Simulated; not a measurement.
## Nudged elastic band run: Cl2H3InO

input.yaml

```yaml
crystal:
  periodic: [false, false, false]
  atoms:
    - { symbol: In, position_ang: [-0.145047, -0.309202, 0.047446] }
    - { symbol: Cl, position_ang: [0.020043, -0.842102, 2.344767] }
    - { symbol: O, position_ang: [1.490685, -0.229721, -1.115269] }
    - { symbol: H, position_ang: [2.269643, -0.455218, -0.566279] }
    - { symbol: Cl, position_ang: [-2.249632, -0.026993, -0.946566] }
    - { symbol: H, position_ang: [-0.1765, 2.418217, 0.653097] }
    - { symbol: H, position_ang: [-0.050892, 2.06742, 1.329004] }
basis:
  gaussian: { orbitals: def2-SVP }
hamiltonian:
  xc: pbe
neb:
  order_check: false
  images: 5
  f_tol: 0.03
  max_iterations: 60
  final_atoms:
    - { symbol: In, position_ang: [-0.69100928, 0.93842434, 0.5191268] }
    - { symbol: Cl, position_ang: [-0.10404783, -0.3691306, 2.44856442] }
    - { symbol: O, position_ang: [1.48148726, 0.37968747, -0.20276897] }
    - { symbol: H, position_ang: [1.20574283, -0.25583081, -0.90373613] }
    - { symbol: Cl, position_ang: [-1.41930145, -0.50119217, -1.25753463] }
    - { symbol: H, position_ang: [-1.00174688, 2.62401961, 0.5693039] }
    - { symbol: H, position_ang: [1.68717535, -0.19357684, 0.57324461] }
  initial_path:
    images:
      - { positions_ang: [[-0.145047, -0.309202, 0.047446], [0.020043, -0.842102, 2.344767], [1.490685, -0.229721, -1.115269], [2.269643, -0.455218, -0.566279], [-2.249632, -0.026993, -0.946566], [-0.1765, 2.418217, 0.653097], [-0.050892, 2.06742, 1.329004]] }
      - { positions_ang: [[-0.09533461, -0.20454474, 0.02842675], [0.01445436, -0.5836476, 2.48966853], [1.56965048, -0.13691738, -1.07794942], [2.19232646, -0.60203457, -0.77164697], [-2.20256576, -0.01351003, -1.04117929], [-0.20960618, 2.25608564, 0.66627413], [-0.11062474, 1.90696967, 1.45260628]] }
      - { positions_ang: [[-0.04562222, -0.09988747, 0.0094075], [0.00886571, -0.32519319, 2.63457006], [1.64861596, -0.04411376, -1.04062985], [2.11500991, -0.74885114, -0.97701494], [-2.15549951, -2.705e-05, -1.13579258], [-0.24271236, 2.09395427, 0.67945125], [-0.17035749, 1.74651934, 1.57620856]] }
      - { positions_ang: [[0.00409016, 0.00476979, -0.00961175], [0.00327707, -0.06673879, 2.77947159], [1.72758144, 0.04868986, -1.00331027], [2.03769337, -0.8956677, -1.18238291], [-2.10843327, 0.01345592, -1.23040587], [-0.27581853, 1.93182291, 0.69262838], [-0.23009023, 1.58606901, 1.69981084]] }
      - { positions_ang: [[-0.22760965, 0.31598797, 0.16663443], [-0.0324979, -0.16753606, 2.6691692], [1.64555005, 0.1590224, -0.73646317], [1.76037652, -0.68238874, -1.08950065], [-1.87872266, -0.15809344, -1.23944879], [-0.51779465, 2.16255514, 0.65152022], [0.4089983, 0.99285373, 1.32428876]] }
      - { positions_ang: [[-0.45930946, 0.62720616, 0.34288062], [-0.06827287, -0.26833333, 2.55886681], [1.56351865, 0.26935493, -0.46961607], [1.48305968, -0.46910977, -0.99661839], [-1.64901206, -0.32964281, -1.24849171], [-0.75977077, 2.39328738, 0.61041206], [1.04808682, 0.39963844, 0.94876669]] }
      - { positions_ang: [[-0.69100928, 0.93842434, 0.5191268], [-0.10404783, -0.3691306, 2.44856442], [1.48148726, 0.37968747, -0.20276897], [1.20574283, -0.25583081, -0.90373613], [-1.41930145, -0.50119217, -1.25753463], [-1.00174688, 2.62401961, 0.5693039], [1.68717535, -0.19357684, 0.57324461]] }
```

Command:

```bash
$ dft run input.yaml --threads 2 --pin off --max-ram 3072MiB --backend cpu --events-out ev --progress --plain --runs-dir out
```

Output, in part (warnings, iteration lines, the closing report on the highest movable image, with atoms numbered from 0):

```
NEB end point (image 0): max|allowed force component| = 2.956e-2 eV/Å (the criterion of neb.relax_end_points is 1.000e-2)
NEB end point (image 6): max|allowed force component| = 4.176e-3 eV/Å (the criterion of neb.relax_end_points is 1.000e-2)
NEB iter   1: max|band force component| = 8.258e0 eV/Å  barrier→ = 3.9555 eV  barrier← = 4.9479 eV  Δτ_max = 0.2000 Å  (194 SCF iters)
NEB iter   2: max|band force component| = 3.191e0 eV/Å  barrier→ = 2.6738 eV  barrier← = 3.6661 eV  Δτ_max = 0.1993 Å  (165 SCF iters)
NEB iter   3: max|band force component| = 2.672e0 eV/Å  barrier→ = 1.7756 eV  barrier← = 2.7679 eV  Δτ_max = 0.2000 Å  (158 SCF iters)
NEB iter   4: max|band force component| = 3.914e0 eV/Å  barrier→ = 1.5105 eV  barrier← = 2.5028 eV  Δτ_max = 0.0987 Å  (154 SCF iters)
NEB iter   5: max|band force component| = 1.979e0 eV/Å  barrier→ = 1.3803 eV  barrier← = 2.3727 eV  Δτ_max = 0.2000 Å  (141 SCF iters)
NEB iter   6: max|band force component| = 1.195e0 eV/Å  barrier→ = 1.2680 eV  barrier← = 2.2604 eV  Δτ_max = 0.1964 Å  (151 SCF iters)
NEB iter   7: max|band force component| = 2.697e0 eV/Å  barrier→ = 1.2420 eV  barrier← = 2.2343 eV  Δτ_max = 0.0992 Å  (153 SCF iters)
NEB iter   8: max|band force component| = 1.252e0 eV/Å  barrier→ = 1.0181 eV  barrier← = 2.0105 eV  Δτ_max = 0.2000 Å  (143 SCF iters)
NEB iter   9: max|band force component| = 8.966e-1 eV/Å  barrier→ = 0.8518 eV  barrier← = 1.8441 eV  CI = image 2  Δτ_max = 0.2000 Å  (148 SCF iters)
NEB iter  10: max|band force component| = 1.229e0 eV/Å  barrier→ = 1.0702 eV  barrier← = 2.0626 eV  CI = image 2  Δτ_max = 0.1026 Å  (151 SCF iters)
NEB iter  11: max|band force component| = 6.056e-1 eV/Å  barrier→ = 1.2033 eV  barrier← = 2.1957 eV  CI = image 2  Δτ_max = 0.1974 Å  (145 SCF iters)
NEB iter  12: max|band force component| = 7.038e-1 eV/Å  barrier→ = 1.1831 eV  barrier← = 2.1754 eV  CI = image 2  Δτ_max = 0.1014 Å  (151 SCF iters)
NEB iter  13: max|band force component| = 3.994e-1 eV/Å  barrier→ = 1.1315 eV  barrier← = 2.1238 eV  CI = image 2  Δτ_max = 0.1011 Å  (141 SCF iters)
NEB iter  14: max|band force component| = 4.812e-1 eV/Å  barrier→ = 1.1087 eV  barrier← = 2.1011 eV  CI = image 2  Δτ_max = 0.0503 Å  (139 SCF iters)
NEB iter  15: max|band force component| = 3.992e-1 eV/Å  barrier→ = 1.1030 eV  barrier← = 2.0954 eV  CI = image 2  Δτ_max = 0.0502 Å  (137 SCF iters)
NEB iter  16: max|band force component| = 1.787e-1 eV/Å  barrier→ = 1.0999 eV  barrier← = 2.0922 eV  CI = image 2  Δτ_max = 0.1004 Å  (137 SCF iters)
NEB iter  17: max|band force component| = 7.988e-2 eV/Å  barrier→ = 1.0973 eV  barrier← = 2.0897 eV  CI = image 2  Δτ_max = 0.1268 Å  (137 SCF iters)
NEB iter  18: max|band force component| = 1.237e-1 eV/Å  barrier→ = 1.0969 eV  barrier← = 2.0892 eV  CI = image 2  Δτ_max = 0.0549 Å  (139 SCF iters)
NEB iter  19: max|band force component| = 4.824e-2 eV/Å  barrier→ = 1.0965 eV  barrier← = 2.0888 eV  CI = image 2  Δτ_max = 0.0244 Å  (139 SCF iters)
NEB iter  20: max|band force component| = 3.083e-2 eV/Å  barrier→ = 1.0965 eV  barrier← = 2.0888 eV  CI = image 2  Δτ_max = 0.0077 Å  (112 SCF iters)
NEB iter  21: max|band force component| = 7.217e-3 eV/Å  barrier→ = 1.0965 eV  barrier← = 2.0888 eV  CI = image 2  Δτ_max = 0.0000 Å  (251 SCF iters)
Total energy: -32294.06435711 eV, -1186.7849754206 hartree
Atom 0 at    -0.024666     0.327952    -0.092798 Å, force    -0.000119    -0.002562     0.003005 eV/Å
Atom 1 at    -0.152452     0.081757     2.554211 Å, force    -0.000035    -0.001561    -0.003541 eV/Å
Atom 2 at     1.844137    -0.079016    -0.716389 Å, force    -0.001559    -0.000083    -0.000059 eV/Å
Atom 3 at     1.798330    -0.760348    -1.417382 Å, force     0.001056     0.000006    -0.000067 eV/Å
Atom 4 at    -2.031631    -0.378040    -1.109838 Å, force     0.000684     0.000345     0.000710 eV/Å
Atom 5 at    -0.125536     2.010898     0.808301 Å, force    -0.000091     0.001890     0.000689 eV/Å
Atom 6 at    -0.149881     1.419199     1.720096 Å, force     0.000063     0.001965    -0.000736 eV/Å
Dipole moment:     0.095158     0.084160    -0.191865 e Å
```

The forces met the threshold. Neighbouring images differ by up to 1.2 eV, so the band resolves the path poorly. A vibrational analysis at the climbing image gives one clearly imaginary mode, 850i cm⁻¹: a first-order saddle point. The orbitals stay closed-shell, which can raise the energy where a bond breaks towards radicals; this wasn't checked here.

Final band (atoms are numbered from 1 in the order of the input):

```csv
image,path coordinate (Å),energy (eV),H6–H7 (Å),In1–H6 (Å),O3–H7 (Å)
0,0.00,0.00,0.77,2.79,3.69
1,1.44,0.00,0.77,2.78,3.65
2,2.87,1.10,1.09,1.91,3.49
3,4.24,0.59,2.72,1.72,4.27
4,5.62,0.55,3.60,1.72,3.43
5,6.99,0.21,3.55,1.71,1.87
6,8.36,-0.99,3.89,1.71,0.99
```

Time of the run: 71 s on 2 threads of AMD EPYC 9R45 96-Core Processor (Zen 5), with other jobs on the host, peak memory 0.16 GiB.
